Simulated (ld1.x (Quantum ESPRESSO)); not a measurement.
Debugging a pseudopotential input (arsenic, ld1.x (Quantum ESPRESSO) 7.5)

Command:

```bash
ld1.x < As.in > As.out
```

Input:

```
&input
   title='As', zed=33., rel=1, dft='PZ', iswitch=3,
   config='[Ar] 3d10 4s2 4p3',
   nld=3, rlderiv=1.90, eminld=-12.0, emaxld=5.0, deld=0.04
 /
 &inputp
   pseudotype=2, tm=.false., lloc=0,
   nlcc=.true., new_core_ps=.true., rcore=0.45,
   file_pseudopw='As.UPF', file_wfcaegen='ae.wfc', file_wfcncgen='nc.wfc', file_beta='beta', file_chi='chi'
 /
3
3P  2  1   6.00   0.00  1.05  1.05  0.0
5D  3  2  10.00   0.00  0.55  0.55  0.0
4S  1  0   2.00   0.00  1.75  1.75  0.0
 &test
   configts(1)='3p6 3d10 4s2 4p3'
 /
```

This is an input that runs to its end, with one change: label 3D replaced by a shell that config does not hold. The unchanged file is no sound one. A Bessel basis up to 400 Ry misses an occupied level by 0.02 Ry, so cutoffs and ghosts were not judged. The potential misses its own reference levels by up to 2.1 eV, so it is not fit for use. ld1.x takes every shell without a wave as core, so the model core holds the 4p electrons as well and exchange and correlation see them twice. This cancels in the reference configuration, but the file is broken for other ones, and its errors say nothing about a proper core correction.

**Question.** How does the run end?

**Answer.** The program refuses the input: "ld1_setup: no all electron for this ps".

```
Program LD1 v.7.5

 %%%%%%%%%%%%%%%%%%%%%%%%%%%%%%%%%%%%%%%%%%%%%%%%%%%%%%%%%%%%%%%%%%%%%%%%%%%%%%
     Error in routine ld1_setup (2):
     no all electron for this ps
 %%%%%%%%%%%%%%%%%%%%%%%%%%%%%%%%%%%%%%%%%%%%%%%%%%%%%%%%%%%%%%%%%%%%%%%%%%%%%%

     stopping ...
```
